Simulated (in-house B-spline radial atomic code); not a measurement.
Ionisation energies with and without relativity, with size and susceptibility from the Dirac run. Dirac energy differences include first-order Breit, QED and recoil terms. NIST's values go from ground level to ground level; the uncertainty of those that are theory runs from under 0.1 % in few-electron ions to several per cent in heavy many-electron ones. Computed with a radial B-spline atomic code at the basis-set limit: non-relativistic Hartree-Fock and Dirac-Hartree-Fock, averages of the configuration (point nuclei without relativity, finite nuclei with it).

For ions that NIST doesn't list, the configuration is carried over from the isoelectronic series.

```tsv
ion	configuration	configuration after	ionisation non-relativistic (eV)	ionisation Dirac Breit and QED (eV)	tabulated value (eV)	tabulated kind	radius at density 0.001 (bohr)	diamagnetic susceptibility (10⁻⁶ cm³/mol)
Mg4+	[He] 2s2 2p4	[He] 2s2 2p3	144.44	144.43	141.33	semi-empirical	1.875	-2.2546
P4+	[Ne] 3s1	[He] 2s2 2p6	64.43	64.57	65.02511	measured	2.766	-4.2168
Rb4+	[Ar] 3d10 4s2 4p3	[Ar] 3d10 4s2 4p2	66.51	66.71	68.44	tabulated theory	3.044	-14.406
Sn4+	[Kr] 4d10	[Kr] 4d9	76.45	75.52	77.03	measured	2.741	-17.831
Sm4+	[Xe] 4f4	[Xe] 4f3	64.55	59.52	62.7	semi-empirical	3.163	-26.13
Re4+	[Xe] 4f14 5d3	[Xe] 4f14 5d2	52.81	51.45	51.9	tabulated theory	3.172	-25.312
At4+	[Xe] 4f14 5d10 6s2 6p1	[Xe] 4f14 5d10 6s2	45.53	46.79	50.39	semi-empirical	3.507	-31.923
Ac4+	[Xe] 4f14 5d10 6s2 6p5	[Xe] 4f14 5d10 6s2 6p4	56.09	57.77	55	tabulated theory	3.548	-37.039
Th4+	[Xe] 4f14 5d10 6s2 6p6	[Xe] 4f14 5d10 6s2 6p5	58.79	60.60	58	tabulated theory	3.511	-37.73
Pa4+	[Rn] 5f1	[Xe] 4f14 5d10 6s2 6p6	50.34	42.76	44.3	tabulated theory	3.477	-37.735
Pu4+	[Rn] 5f4	[Rn] 5f3	56.62	48.11	49	tabulated theory	3.363	-37.166
Md4+	[Rn] 5f11	[Rn] 5f10	69.92	58.57	54.1	tabulated theory	3.129	-34.763
No4+	[Rn] 5f12	[Rn] 5f11	71.72	59.90	60	tabulated theory	3.101	-34.393
Rg4+	[Rn] 5f14 6d5 7s2	[Rn] 5f14 6d5 7s1	-	51.90	-	-	3.591	-41.867
```

Run times: 55 timed runs behind this took 0.02 to 3.1 s of wall time each (median 0.67 s), on one thread (processor not recorded).
